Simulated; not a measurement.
Correlation energies from several functionals, in hartree. Species: Lr+ [Rn] 5f14 7s2; S+ [Ne] 3s2 3p3. Method: non-relativistic Kohn-Sham, PBE, spin-polarised, spherical densities, point nucleus; computed with a radial shooting solver on a logarithmic mesh with Libxc functionals. Every spin shell is full or empty, so the densities are truly spherical. Functionals are evaluated on that one density, not self-consistently.

| functional | Lr+ | S+ |
|---|---|---|
| PW92 | -11.049 | -1.1567 |
| VWN5 | -11.092 | -1.1627 |
| PZ | -11.064 | -1.1512 |
| Wigner | -5.5406 | -0.69807 |
| Chachiyo | -10.939 | -1.1333 |
| PBEsol | -7.4078 | -0.63551 |
| LYP | -5.6814 | -0.58857 |
| P86 | -7.4517 | -0.61486 |
| PW91 | -7.1183 | -0.59624 |
| AM05 | -10.468 | -1.0479 |
| revTPSS | -6.7017 | -0.56135 |
| SCAN | -6.7308 | -0.53955 |
| r2SCAN | -6.7351 | -0.54465 |
| Tao-Mo | -6.5381 | -0.49507 |

Run times: of two timed runs behind this, the shorter took 0.12 s of wall time and the longer 0.33 s, on one thread (processor not recorded).
